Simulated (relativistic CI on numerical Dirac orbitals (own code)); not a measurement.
## Ac XXXIV: q coefficients and field-shift factors

Calculated at this level of theory: Dirac-Coulomb-Breit CI, separate exchange-only KLI orbitals for each configuration, derivatives by finite differences, unscaled Slater integrals, QED left out (own radial code, finite nucleus).

CI space (outside the closed core [Ar] 3d10 4p6 4d10): 4s²4f¹⁰, 4s²4f⁹5s, 4s²4f⁸5s², 4s4f¹¹, 4f¹². Levels of other configurations are missing.

With x = (α/α₀)² − 1 an excitation energy changes as ω = ω₀ + qx; K = 2q/ω₀ is the relative enhancement. Terms are leading LS components, so labels can repeat. The field-shift factor is F = δν/δ⟨r²⟩ for the transition from the lowest level.

Lowest level 4s²4f¹⁰ ⁵I8.

| Level | ω₀ (cm⁻¹) | q (cm⁻¹) | F (GHz/fm²) |
| --- | --- | --- | --- |
| 4s²4f¹⁰ ³G5 | 47206.4 | -1255 | 0.776 |
| 4s²4f¹⁰ ³D2 | 56225.5 | -4006 | 0.713 |
| 4s²4f¹⁰ ³H6 | 66519.8 | 19580 | 2.75 |
| 4s²4f¹⁰ ⁵I7 | 67392.8 | 71870 | 6.67 |
| 4s²4f¹⁰ ³F4 | 82482.4 | 11870 | 2.46 |
| 4s²4f¹⁰ ³F4 | 89923.1 | 12570 | 2.64 |
| 4s²4f¹⁰ ⁵I8 | 98250.0 | 60970 | 6.51 |
| 4s²4f¹⁰ ⁵I5 | 107061.2 | 79000 | 7.95 |
| 4s²4f¹⁰ ⁵S2 | 111060.3 | 42520 | 5.29 |
| 4s²4f¹⁰ ⁵G6 | 114208.5 | 75050 | 7.82 |
| 4s²4f¹⁰ ³G4 | 114986.6 | 66430 | 7.16 |
| 4s²4f¹⁰ ⁵F3 | 122143.9 | 72660 | 7.76 |
| 4s²4f¹⁰ ³D1 | 124455.4 | 70310 | 7.61 |
| 4s²4f¹⁰ ³L9 | 125393.8 | 62920 | 7.24 |
| 4s²4f¹⁰ ³F2 | 130910.6 | 51720 | 6.36 |
| 4s²4f¹⁰ ⁵G5 | 131594.1 | 79670 | 8.48 |
| 4s²4f¹⁰ ³K7 | 136396.0 | 75420 | 8.33 |
| 4s²4f¹⁰ ⁵D4 | 145329.9 | 80350 | 8.81 |
| 4s²4f¹⁰ ³M10 | 145444.1 | 64870 | 7.83 |
| 4s²4f¹⁰ ³F3 | 147841.6 | 73540 | 8.34 |
| 4s²4f¹⁰ ³K6 | 155682.4 | 87280 | 9.58 |
| 4s²4f¹⁰ ³I5 | 163562.3 | 80160 | 9.18 |
| 4s²4f¹⁰ ³H6 | 165405.9 | 116800 | 12 |

At this charge energies of transitions that change n are usually good to better than 1 %, and those within a shell (Δn = 0) to a few per cent. Terms inside the open d or f shell come out 10 to 20 % too wide with unscaled integrals.

Question: Which transition from the lowest level has the largest |K|?

Answer: 4s²4f¹⁰ ⁵I7 at 67392.8 cm⁻¹, K = 2.13.
